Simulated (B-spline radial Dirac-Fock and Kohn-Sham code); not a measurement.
## Energy-loss ionisation edge O1 of Es

System: neutral einsteinium, configuration 1s2 2s2 2p6 3s2 3p6 3d10 4s2 4p6 4d10 4f14 5s2 5p6 5d10 5f11 6s2 6p6 7s2. These are calculated numbers from a B-spline atomic structure program; the model is the first Born approximation with generalised oscillator strengths from a Dirac-Hartree-Slater potential (longitudinal and transverse terms; continuum final states only, so no white lines or fine structure). The edge is taken at 428.4 eV (orbital energy of the model).

Input file task.json (cfg lists n, l and occupation; rrms is the nuclear radius in fm):

```json
{"items": [{
  "Z": 99,
  "q": 0,
  "cfg": [[1, 0, 2], [2, 0, 2], [2, 1, 6], [3, 0, 2], [3, 1, 6], [3, 2, 10], [4, 0, 2], [4, 1, 6], [4, 2, 10], [4, 3, 14], [5, 0, 2], [5, 1, 6], [5, 2, 10], [5, 3, 11], [6, 0, 2], [6, 1, 6], [7, 0, 2]],
  "A": 252,
  "rrms": 5.8505,
  "do": "eels",
  "beams": [[60, 10], [60, 50], [80, 5], [100, 50], [120, 5], [120, 10], [120, 20], [120, 50], [200, 10], [200, 20], [300, 10], [300, 20], [300, 50], [300, 100]]
}]}
```

Command: `python xray2_run.py task.json out`

Edge shape dσ/dE in barn per eV:

```csv
E − edge (eV),"120 kV, 10 mrad","200 kV, 10 mrad","300 kV, 50 mrad"
1,2.65,2.53,7.76
3,2.57,2.45,7.39
6,2.47,2.35,7.29
10,2.36,2.25,7.41
15,2.25,2.15,7.58
20,2.17,2.08,7.61
30,2.05,1.97,7.37
40,1.93,1.85,7.02
50,1.82,1.75,6.71
65,1.67,1.61,6.37
80,1.54,1.48,6.18
100,1.39,1.34,6.02
125,1.23,1.19,5.66
150,1.09,1.06,5.07
200,0.864,0.850,3.88
250,0.700,0.697,3.00
300,0.575,0.580,2.40
```

For the first setting the maximum lies 1 eV above the edge. The intensity 300 eV above the edge is 22 % of the maximum.
